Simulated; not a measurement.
Reactions of C$_{2}$H$_{2}$F$_{2}$HfO (`C#[C][Hf]([OH])([F])[F]`).

Computed with an electronic-structure code on PBE0-D4/def2-TZVP structures; ΔE is electronic, products minus reactants. CBS: MP2 limit from def2 TZ/QZ plus the TZ coupled-cluster correction, frozen cores. This one scheme is used for every species. Functionals use def2-TZVPP. Elements past krypton have def2 core potentials. For Ge, Hf, In outer-core shells are correlated without core-valence functions, which leaves a few kJ/mol of doubt a bond. Scalar relativity is left out up to krypton. Each species was taken in one conformer, which may not be the lowest.

```csv
reaction,r2SCAN-D4 (eV),HF/CBS(def2) (eV),CCSD(T)/CBS(def2) (eV)
`C#[C][Hf]([OH])([F])[F]` + `[F][In]([Cl])[Cl]` → `[OH][Hf]([F])([F])[F]` + `C#[C][In]([Cl])[Cl]`,-1.25,-1.28,-1.27
`C#[C][Hf]([OH])([F])[F]` + `C#CC(=C)[SiH3]` → `C#[C][Hf]([F])([F])[C]#C` + `C=C(O)[SiH3]`,1.79,1.81,1.83
`C#[C][Hf]([OH])([F])[F]` + `[CH3][GeH2][SH]` → `[OH][Hf]([F])([F])[SH]` + `C#[C][GeH2][CH3]`,-0.31,-0.28,-0.32
`C#[C][Hf]([OH])([F])[F]` + `O[SiH]1[SiH2][SiH2]1` → `C#[C][Hf]([OH])([OH])[F]` + `F[SiH]1[SiH2][SiH2]1`,0.13,0.04,0.05
`C#[C][Hf]([OH])([F])[F]` + acetylene → `C#[C][Hf]([F])([F])[C]#C` + H₂O,1.11,1.17,1.09
```

Largest T1 diagnostic: 0.016, for `C#[C][Hf]([F])([F])[C]#C`.

Wall times of runs on species here (3 to 11 atoms): PBE0-D4/def2-TZVPP single point (15 runs), 0.2 to 5.5 s each; PBE0-D4/def2-TZVP vibrational analysis (14 runs), 0.8 s to 3.5 min each. They ran on 2 to 8 threads of various AMD EPYC, Arm Neoverse and Intel Xeon processors (where recorded). Some hosts were shared, and the program was a development build.
